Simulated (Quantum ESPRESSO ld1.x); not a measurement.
All-electron atom: U44+ in [Kr] 4d10 4f2.

Calculated with ld1.x of Quantum ESPRESSO 7.5: scalar-relativistic Kohn-Sham, LDA (Slater exchange, Perdew-Zunger correlation), spin-polarised, spherical densities, point nucleus; open shells are filled with parallel spins first.

Energy parts (Ry):
part                       energy
total                  -53503.252
kinetic                 63404.393
electron-nucleus      -128603.741
Hartree                 12451.599
exchange-correlation     -755.504

Orbitals (lengths in bohr, moments of r in powers of bohr; <r^-3> diverges for s and p1/2; r(90%) holds 90 % of the orbital's charge):
\begin{tabular}{lrrrrr}
orbital & occ. & eigenvalue (Ry) & <r^-3> & r(90%) & <r> \\ \hline
1s down & 1 & -8669.61 & - & 0.0253 & 0.01364 \\
1s up & 1 & -8669.61 & - & 0.0253 & 0.01364 \\
2s up & 1 & -1736.43 & - & 0.0895 & 0.05730 \\
2s down & 1 & -1736.42 & - & 0.0895 & 0.05730 \\
2p up & 3 & -1466.21 & 47500 & 0.0874 & 0.05341 \\
2p down & 3 & -1466.19 & 47500 & 0.0874 & 0.05341 \\
3s up & 1 & -542.871 & - & 0.216 & 0.1471 \\
3s down & 1 & -542.608 & - & 0.216 & 0.1471 \\
3p up & 3 & -467.628 & 11680 & 0.226 & 0.1511 \\
3p down & 3 & -467.353 & 11690 & 0.226 & 0.1510 \\
3d up & 5 & -403.263 & 1297 & 0.212 & 0.1372 \\
3d down & 5 & -403.046 & 1298 & 0.212 & 0.1371 \\
4s up & 1 & -229.975 & - & 0.431 & 0.3038 \\
4s down & 1 & -229.628 & - & 0.432 & 0.3040 \\
4p up & 3 & -203.469 & 3618 & 0.460 & 0.3211 \\
4p down & 3 & -203.148 & 3611 & 0.460 & 0.3213 \\
4d up & 5 & -178.271 & 388.9 & 0.471 & 0.3226 \\
4d down & 5 & -177.951 & 388.0 & 0.471 & 0.3228 \\
4f up & 2 & -154.287 & 95.40 & 0.447 & 0.2995 \\
4f down & 0 & -153.905 & 95.27 & 0.447 & 0.2998 \\
\end{tabular}

The highest occupied level is 4f up at -2099.2 eV. Summed over all electrons, <r^2> = 2.761 bohr^2, which gives a Langevin (diamagnetic) susceptibility term of -2.19 x 10^-6 cm^3/mol.

The run behind this took 0.86 s on one thread (processor not recorded).
